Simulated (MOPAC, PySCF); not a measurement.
C₄H₈O, SMILES `C/C=C(\C)O` (C–C–O–H torsion 0°), neutral singlet in the gas phase. 

Z-matrix (Å, degrees):
```
C
C 1 1.3272
O 1 1.3686 2 122.92
H 3 0.9632 1 109.32 2 -0.01
H 2 1.0869 1 118.12 3 0.00
C 2 1.4946 5 116.66 1 179.85
H 6 1.0889 2 111.89 5 178.03
H 6 1.0926 7 107.49 2 122.57
H 6 1.0929 7 107.48 8 114.70
C 1 1.4974 2 126.15 5 179.91
H 10 1.0872 1 109.44 2 179.71
H 10 1.0899 11 108.36 1 121.64
H 10 1.0899 11 108.37 12 116.72
```
Charge 0, multiplicity 1.

All levels are single points at this geometry (CAM-B3LYP-D3(BJ)/def2-TZVP); Pople sets use spherical d functions. Orbital energies aren't observables, and empty levels follow the basis.

```csv
level,HOMO (eV),LUMO (eV),gap (eV),dipole (D),"vertical IE, Delta-SCF (eV)"
CAM-B3LYP-D3(BJ)/def2-TZVP in PySCF,-7.47,1.91,9.38,0.84,8.37
TPSSh-D3(BJ)/def2-TZVP in PySCF,-5.44,0.69,6.14,0.75,8.16
B3LYP/3-21G in PySCF,-5.48,1.52,7.00,0.81,–
M06-2X/6-31G* in PySCF,-7.11,2.51,9.62,0.84,–
SVWN5/6-31G* in PySCF,-4.64,0.47,5.10,0.75,8.11
HF/3-21G in PySCF,-8.66,5.60,14.26,1.05,–
AM1 in MOPAC,-9.16,1.26,10.42,0.78,–
PM3 in MOPAC,-9.23,1.16,10.39,0.68,–
PM6 in MOPAC,-9.07,1.33,10.39,0.91,–
```
